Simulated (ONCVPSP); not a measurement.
## What one change does to a pseudopotential (thorium (Th), ONCV)

```json
{"Element": "Th (Z = 90)", "Generator": "ONCVPSP 4.0.1", "Type": "optimised norm-conserving Vanderbilt (ONCV)", "Functional": "LDA (Perdew-Wang 92)", "Relativity": "scalar-relativistic", "Frozen core": "[Xe] 4f14 5d10", "Valence charge": "12", "Reference configuration": "6s2 6p6 6d2 7s2", "Partial waves": "6s+7s: rc 2.65 bohr, ncon 5, nbas 10, qcut 4.6 1/bohr, 3 projectors, debl 2.1 Ha; 6p: rc 1.85 bohr, ncon 3, nbas 7, qcut 4.7 1/bohr, 2 projectors, debl 3.2 Ha; 6d: rc 3.80 bohr, ncon 4, nbas 8, qcut 3.4 1/bohr, 1 projector; f scattering state at 0.03 Ha: rc 3.35 bohr, ncon 4, nbas 9, qcut 3.1 1/bohr, 2 projectors, debl 3.9 Ha", "Local potential": "polynomial inside 1.55 bohr (lpopt 5, dvloc0 1 Ha)", "Core correction": "Teter function, fcfact 6, rcfact 1.75"}
```

In the f channel the program set the typed energies aside and used -0.147, 3.753 Ha.

All-electron outer shells of the reference configuration (LDA (PZ), scalar-relativistic, ld1.x):

```json
{"shell": "6s", "level (eV)": "-46.16", "outermost node (bohr)": "0.81", "outermost maximum (bohr)": "1.40"}
{"shell": "6p", "level (eV)": "-23.48", "outermost node (bohr)": "0.92", "outermost maximum (bohr)": "1.67"}
{"shell": "7s", "level (eV)": "-4.57", "outermost node (bohr)": "1.82", "outermost maximum (bohr)": "3.49"}
{"shell": "6d", "level (eV)": "-3.21", "outermost node (bohr)": "1.13", "outermost maximum (bohr)": "2.43"}
```

Change: local potential polynomial inside 1.55 bohr (lpopt 5, dvloc0 2 Ha).

Cutoffs: the cutoffs (Ha) at which the residual kinetic energy of the hardest occupied pseudo-wave falls to 1 and 0.1 mHa per electron; they do not see the model core or the augmentation charge, which bear on the density cutoff. Errors are all-electron minus pseudo energies relative to the spin-unpolarised reference configuration.

How do hardness, ghosts and transferability respond?

The potential gets neither clearly harder nor softer (11 Ha and 44 Ha → 11 Ha and 44 Ha); the errors of the 4 common tests hardly move; the range in which the s phases agree narrows (upper end 4.5 → 3.0); neither file shows a bound ghost.

| quantity | base | changed |
| --- | --- | --- |
| cutoff, loose | 11 Ha | 11 Ha |
| cutoff, tight | 44 Ha | 44 Ha |
| bound ghosts | none | none |
| GHOST(+) flags under 300 eV | s at 64.2 eV, f at 97.4 eV, p at 129.9 eV | s at 83.3 eV, f at 100.7 eV, p at 140.4 eV |
| error for 6s2 6p6 6d2 7s1, meV [ΔE 7.09 eV] | -5.9 | -6.0 |
| error for 6s2 6p6 6d2 7s0, meV [ΔE 19.56 eV] | -30 | -30 |
| error for 6s2 6p6 6d1 7s0, meV [ΔE 38.59 eV] | -72 | -73 |
| error for 6s2 6p6 6d2 7s0 7p1, meV [ΔE 11.19 eV] | -18 | -18 |
| s: phases at 2.69 bohr within 0.05 rad from the reference energy up to (Ha; the scan ends near 5) | 4.5 | 3.0 |
| p: phases at 1.88 bohr within 0.05 rad from the reference energy up to (Ha; the scan ends near 5) | 3.9 | 4.0 |
| d: phases at 3.85 bohr within 0.05 rad from the reference energy up to (Ha; the scan ends near 5) | 0.5 | 0.5 |
| f: phases at 3.39 bohr within 0.05 rad from the reference energy up to (Ha; the scan ends near 5) | -0.1 | -0.1 |
| rms error of d²Exc/dni dnj with the model core, mHa | 3.11 | 3.11 |

Base: The cutoffs count occupied waves only; projector 2 of the f channel, the hardest unoccupied one, needs 37 Ha at the loose tolerance. Changed file: The cutoffs count occupied waves only; projector 2 of the f channel, the hardest unoccupied one, needs 37 Ha at the loose tolerance.

Time and hardware: of two timed runs behind this, the shorter took 5.5 s of wall time and the longer 5.6 s, on one thread (processor not recorded).
